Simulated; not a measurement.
Results at the PBE0-D4/def2-TZVP geometry: HOMO energy (B3LYP/def2-TZVPP) -5.90 eV; LUMO energy (B3LYP/def2-TZVPP) -1.70 eV; LUMO energy (ωB97M-V/def2-TZVPP) 0.24 eV.

Which molecule gave them?
A. `C[AsH]B1CC1`
B. `[SiH3][B]1[AlH][B]1Cl`
C. `FC1N[SiH2]1`
D. `N[AsH]S`

B. The others give `C[AsH]B1CC1`: -6.64, -1.44, 0.69; `FC1N[SiH2]1`: -7.33, -0.71, 1.26; `N[AsH]S`: -6.82, -0.51, 1.61.

B3LYP here is the variant with VWN-RPA as its local correlation; programs differ in this.

Wall times of runs on species here: PBE0-D4/def2-TZVP vibrational analysis (3 runs), 91 s to 4.2 min each. They ran on 2 threads of Arm Neoverse V1. Shared hosts; development build.
